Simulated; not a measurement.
`B[SiH](C)[SiH3]` + `FC1=N[SiH]1F` → `B[Si](C)(F)[SiH3]` + `FC1=N[SiH2]1`  (redistribution)

Calculated with an electronic-structure code (gas phase, PBE0-D4/def2-TZVP geometries, no zero-point term in ΔE). CCSD(T)/CBS is the MP2 limit (def2-TZVPP, def2-QZVPP) plus CCSD(T) − MP2 in def2-TZVPP, frozen cores. DFT in def2-TZVPP. B3LYP here is the variant with VWN-RPA as its local correlation; programs differ in this.

`B[SiH](C)[SiH3]`:

Z-matrix (Å, degrees):
```
Si
C 1 1.882
Si 1 2.360 2 109.4
B 1 1.986 2 116.9 3 -112.8
H 1 1.493 2 110.5 3 115.7
H 2 1.092 1 110.5 3 61.8
H 2 1.092 1 111.2 3 -58.5
H 2 1.092 1 110.7 3 -178.6
H 3 1.489 1 110.9 2 -63.3
H 3 1.490 1 109.6 2 55.8
H 3 1.487 1 111.4 2 175.9
H 4 1.196 1 120.8 2 -161.1
H 4 1.197 1 121.4 2 25.7
```

`FC1=N[SiH]1F`:

Z-matrix (Å, degrees):
```
Si
F 1 1.581
C 1 1.750 2 122.9
N 1 1.760 2 119.6 3 -50.1
H 1 1.467 2 107.6 3 163.8
F 3 1.310 1 163.3 2 76.5
```

`B[Si](C)(F)[SiH3]`:

Z-matrix (Å, degrees):
```
Si
C 1 1.870
F 1 1.616 2 107.5
B 1 1.990 2 114.7 3 126.4
Si 1 2.364 2 109.7 3 -116.3
H 2 1.092 1 110.8 3 58.0
H 2 1.093 1 110.0 3 178.0
H 2 1.093 1 111.0 3 -62.3
H 4 1.195 1 123.6 2 -135.5
H 4 1.198 1 118.6 2 50.1
H 5 1.489 1 109.8 2 61.9
H 5 1.489 1 109.4 2 -57.2
H 5 1.488 1 111.9 2 -177.3
```

`FC1=N[SiH2]1`:

```xyz
6

F    -1.942   -0.327    1.191
C    -0.831   -0.298    0.491
N    -0.195   -1.258   -0.022
Si    0.596    0.328   -0.340
H     1.844    0.657    0.379
H     0.528    0.898   -1.700
```

| level | ΔE (kJ/mol) | difference from CCSD(T)/CBS |
| --- | --- | --- |
| r2SCAN-D4 | 15.1 | 1.8 |
| B3LYP-D4 | 10.8 | -2.5 |
| B2PLYP | 12.7 | -0.6 |
| B3LYP | 10.6 | -2.7 |
| MP2/def2-TZVPP | 16.6 | 3.3 |
| SCS-MP2/def2-TZVPP | 14.2 | 0.9 |
| CCSD/def2-TZVPP | 14.6 | 1.3 |
| HF/def2-QZVPP | 12.3 | -1.0 |
| HF/CBS(def2) | 12.2 | -1.1 |
| CCSD/CBS(def2) | 13.1 | -0.2 |
| CCSD(T)/CBS | 13.3 | 0 |

Largest T1 diagnostic among the species: 0.016.

CCSD(T)/CBS has its own doubt, a few kJ/mol and more with outer-core shells, so smaller differences from it don't rank the levels.

Wall times of runs on species here (6 to 13 atoms): PBE0-D4/def2-TZVPP single point (4 runs), 1.6 to 3.5 s each; B3LYP-D4/def2-TZVPP single point (4 runs), 2.3 to 6 s each; r2SCAN-D4/def2-TZVPP single point (4 runs), 2.8 to 5.5 s each; PBE0-D4/def2-TZVP relaxation (4 runs), 15 to 47 s each; PBE0-D4/def2-TZVP vibrational analysis (3 runs), 50 s to 2.6 min each; CCSD(T)/def2-TZVPP single point (4 runs), 21 s to 3.9 min each. They ran on 2 to 4 threads of various AMD EPYC and Arm Neoverse processors. The hosts were shared, and the program was a development build.
